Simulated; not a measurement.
Reactions of `[BH2][AlH][AlH][CH3]`.

Program: an electronic-structure code. Geometries: PBE0-D4/def2-TZVP. ΔE: electronic, gas phase. CBS: MP2 limit from def2 TZ/QZ plus the TZ coupled-cluster correction, frozen cores. This one scheme is used for every species. DFT in def2-TZVPP. Each species was taken in one conformer, which may not be the lowest.

```csv
reaction,ωB97M-V (kcal/mol),CCSD(T)/CBS(def2) (kcal/mol)
`[BH2][AlH][AlH][CH3]` + `CN[SiH3]` → `[BH2][AlH][N](C)[SiH3]` + `[CH3][AlH2]`,-24.6,-22.7
`[BH2][AlH][AlH][CH3]` + `BO` → `B[O][AlH][BH2]` + `[CH3][AlH2]`,-33.8,-31.5
`[BH2][AlH][AlH][CH3]` + `C#CO` → `C#C[O][AlH][CH3]` + `[BH2][AlH2]`,-39.9,-37.6
`[BH2][AlH][AlH][CH3]` + H₂O → `[CH3][AlH][OH]` + `[BH2][AlH2]`,-35.7,-32.3
`[BH2][AlH][AlH][CH3]` + H₂ → `[BH2][AlH2]` + `[CH3][AlH2]`,-5.3,-2.1
```

Largest T1 diagnostic: 0.014, for `BO`.

Wall times of runs on species here: PBE0-D4/def2-TZVP vibrational analysis (11 runs), 0.15 s to 3.7 min each. They ran on 2 to 4 threads of various Arm Neoverse and Intel Xeon processors (where recorded). Some shared hosts; development build.
